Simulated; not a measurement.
Consider the redistribution: `FC[Se][SiH3]` + `S=C[SiH2]S` → `[SiH3][SeH]` + `FCC(=S)[SiH2]S`.

Calculated with an electronic-structure code (gas phase, PBE0-D4/def2-TZVP geometries, no zero-point term in ΔE). CCSD(T)/CBS adds triple-zeta CCSD(T) − MP2 to the extrapolated MP2 energy (def2 sets, frozen cores). Functionals use def2-TZVPP. B3LYP here is the variant with VWN-RPA as its local correlation; programs differ in this. For Se outer-core shells are correlated without core-valence functions, which leaves a few kJ/mol of doubt a bond. Scalar relativity is left out up to krypton. One conformer a species, not always the lowest.

```tsv
level	ΔE (eV)
r2SCAN-D4	-0.39
PBE0-D4	-0.37
B3LYP-D4	-0.31
PBE	-0.33
r2SCAN	-0.38
HF/def2-TZVPP	-0.21
SCS-MP2/def2-TZVPP	-0.26
CCSD/CBS(def2)	-0.29
```

(1) What does CCSD(T)/CBS give? (Estimate.)

Largest T1 diagnostic among the species: 0.015.

Answers

(1) The calculation gave: -0.31 eV. The listed levels differ from it by -0.08, -0.06, 0.00, -0.02, -0.07, 0.10, 0.05, 0.02 eV.

The D4 term adds −0.05 eV with B3LYP and −0.03 eV with PBE0; it sums over pairs of atoms, weighted by their polarisabilities, and B3LYP, whose exchange is more repulsive, gets the larger term. In def2-TZVPP, CCSD(T) changes the Hartree–Fock value by −0.09 eV (the triples alone add −0.02 eV) and MP2 changes it by −0.11 eV.

CCSD(T)/CBS has its own doubt, a few kJ/mol and more with outer-core shells, so smaller differences from it don't rank the levels.

Wall-clock times of runs on species here (6 to 11 atoms): PBE0-D4/def2-TZVPP single point (4 runs), 1.4 to 4 s each on 2 to 4 threads; PBE0-D4/def2-TZVP vibrational analysis (2 runs), 33 s to 2.1 min each on 2 threads. They ran on various AMD EPYC, Arm Neoverse and Intel Xeon processors (where recorded). Some hosts were shared, so the times are rough. The program was a development build.
